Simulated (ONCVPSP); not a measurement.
# Pseudopotential generation for fermium (Fm): ONCV, PBEsol, scalar-relativistic.

fermium (Fm), optimised norm-conserving Vanderbilt (ONCV), made with ONCVPSP 4.0.1 (PBEsol, scalar-relativistic). Core [Rn], reference 5f11.5 6d0.5 7s2. Waves: 7s: rc 2.35 bohr, ncon 5, nbas 8, qcut 2.9 1/bohr, 1 projector; p scattering state at 0.05 Ha: rc 2.80 bohr, ncon 4, nbas 9, qcut 2.7 1/bohr, 2 projectors, debl 2.2 Ha; 6d: rc 2.65 bohr, ncon 4, nbas 6, qcut 3.3 1/bohr, 2 projectors, debl 0.3 Ha; 5f: rc 1.20 bohr, ncon 4, nbas 9, qcut 14 1/bohr, 2 projectors, debl 3.3 Ha. Local part: polynomial inside 0.75 bohr (lpopt 5, dvloc0 3 Ha). Core correction: none.

All-electron outer shells of the reference configuration (PBEsol, scalar-relativistic, ld1.x):

```
shell  level (eV)  outermost node (bohr)  outermost maximum (bohr)
   6p      -26.71                   0.76                      1.39
   5f       -7.43                   0.37                      0.82
   7s       -4.56                   1.49                      3.10
   6d       -1.11                   0.91                      2.27
```

Question: Does the generator finish with these settings?

Answer: No. ONCVPSP 4.0.1 stopped with "test_data: must have ncon+3 <= nbas <= ncon+5, l= 2": the input breaks a rule of the program on the basis size: nbas must lie between ncon + 3 and ncon + 5.

The ONCVPSP run behind this lasted 0.01 s of wall time on one thread (processor not recorded).
